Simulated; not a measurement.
Intended: Sb$_{2}$, triplet, geometry from GFN2-xTB (a higher spin typed on purpose: for a closed-shell molecule this is an excited state) (core potentials on Sb), B3LYP/def2-SVP.

The program was given this input:
Input:
```yaml
crystal:
  periodic: [false, false, false]
  atoms:
    - {symbol: Sb, position_ang: [-0.00000000, -0.00000000, -1.35280165]}
    - {symbol: Sb, position_ang: [0.00000000, 0.00000000, 1.35280165]}
basis:
  gaussian:
    orbitals: def2-SVP
hamiltonian:
  xc: b3lyp
magnetization: {spin_polarized: true, initial_magnetization: 2}
kpoints:
  mp_grid: {grid: [1, 1, 1]}
```

The log (banner, timings and long lists left out):

```
Error: invalid value for `basis.gaussian`: such a run doesn't read kpoints; remove what it names
```

Q: Why isn't this the intended calculation, and what should change?

A: A plane-wave key was typed in a Gaussian-basis run. The program stops before any SCF cycle: `Error: invalid value for 'basis.gaussian': such a run doesn't read kpoints; remove what it names`. Mend: drop it.
```diff
 magnetization: {spin_polarized: true, initial_magnetization: 2}
-kpoints:
-  mp_grid: {grid: [1, 1, 1]}
```
The mended run converges to -480.63527 Eh.
